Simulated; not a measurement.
Question: These are the eigenvalues of the occupied orbitals of an atom or ion with whole-number occupations (eV). Method: scalar-relativistic Kohn-Sham, LDA (Slater exchange, Perdew-Wang correlation), spin-unpolarised, spherical densities, point nucleus; computed with a radial shooting solver on a logarithmic mesh with Libxc functionals.

orbital  eigenvalue
1s        -139289.0
2s        -26815.57
2p        -21610.96
3s        -6934.955
3p        -5516.529
3d        -4432.855
4s        -1849.252
4p        -1387.984
4d        -975.5918
4f        -555.5148
5s        -434.4361
5p        -286.6348
5d        -146.0629
6s         -73.1615
6p         -39.3747
5f         -19.2861

Which element is it, and in what charge state? The configuration may be excited.

Answer: Z = 99, einsteinium, charge +2: Es2+ in [Rn] 5f11. The list shows which subshells hold electrons but not how many an open one holds; the 1s level, -5118.8 hartree, gives Z - s = 101.2 by -(Z - s)^2/2, which with screening and relativity narrows Z to a few neighbours, and the depths of the outer levels then fix element, charge and occupations together.

The run behind this took 0.24 s on one thread (processor not recorded).
